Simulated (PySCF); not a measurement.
# Electron correlation in Po (polonium, neutral)

[Xe] 4f14 5d10 6s2 6p3 7s1, high-spin 5S determinant (an excited configuration). All numbers are calculated (PySCF 2.14, scalar relativity by spin-free X2C-1e, in x2c-TZVPPall with one added diffuse shell each of s, p, d, f type (12s8p7d4f, 99 functions)). Frozen: [Xe] 4f14 5d10; 6 electrons correlated.

```
  level  correlation energy (mhartree)
   CCSD                         -75.35
    (T)                          -2.50
CCSD(T)                         -77.85
```

Diagnostics: T1 = 0.0053, D1 = 0.0155, largest double amplitude 0.033.

Spin-orbit coupling is strong in this species (close to jj coupling), so the high-spin LS determinant is a model state, not a physical level. The outer electron is Rydberg-like, and this basis confines it to a smaller radius and binds it less than a complete one would.

Cost of the coupled-cluster step: of the order of 7 core-seconds, for 6 correlated electrons.

Iterations:

```
CC2 = 0
CCSD nocc = (np.int64(5), np.int64(1)), nmo = (60, 60)
frozen orbitals [[0, 1, 2, 3, 4, 5, 6, 7, 8, 9, 10, 11, 12, 13, 14, 15, 16, 17, 18, 19, 20, 21, 22, 23, 24, 25, 26, 27, 28, 29, 30, 31, 32, 33, 34, 35, 36, 37, 38], [0, 1, 2, 3, 4, 5, 6, 7, 8, 9, 10, 11, 12, 13, 14, 15, 16, 17, 18, 19, 20, 21, 22, 23, 24, 25, 26, 27, 28, 29, 30, 31, 32, 33, 34, 35, 36, 37, 38]]
max_cycle = 100
direct = 0
conv_tol = 1e-08
conv_tol_normt = 1e-06
diis_space = 8
diis_start_cycle = 0
Init t2, MP2 energy = -0.0649193257065488
Init E_corr(UCCSD) = -0.0649193257897145
cycle = 1  E_corr(UCCSD) = -0.0733854464687594  dE = -0.00846612068  norm(t1,t2) = 0.032309
cycle = 2  E_corr(UCCSD) = -0.0748779275289083  dE = -0.00149248106  norm(t1,t2) = 0.00818559
cycle = 3  E_corr(UCCSD) = -0.0753629444484739  dE = -0.00048501692  norm(t1,t2) = 0.00258263
cycle = 4  E_corr(UCCSD) = -0.0753495033924961  dE = 1.3441056e-05  norm(t1,t2) = 0.000281538
cycle = 5  E_corr(UCCSD) = -0.0753498209518625  dE = -3.17559366e-07  norm(t1,t2) = 4.62006e-05
cycle = 6  E_corr(UCCSD) = -0.0753499057650031  dE = -8.48131405e-08  norm(t1,t2) = 8.33715e-06
cycle = 7  E_corr(UCCSD) = -0.0753499254878901  dE = -1.97228871e-08  norm(t1,t2) = 1.35011e-06
cycle = 8  E_corr(UCCSD) = -0.0753499161438076  dE = 9.34408249e-09  norm(t1,t2) = 2.19241e-07
UCCSD converged
E(UCCSD) = -22191.43820388781  E_corr = -0.07534991614380764
UCCSD(T) correction = -0.00249935067656477
```

Spin-orbit coupling is strong in this species, so the high-spin LS determinant is a model state.
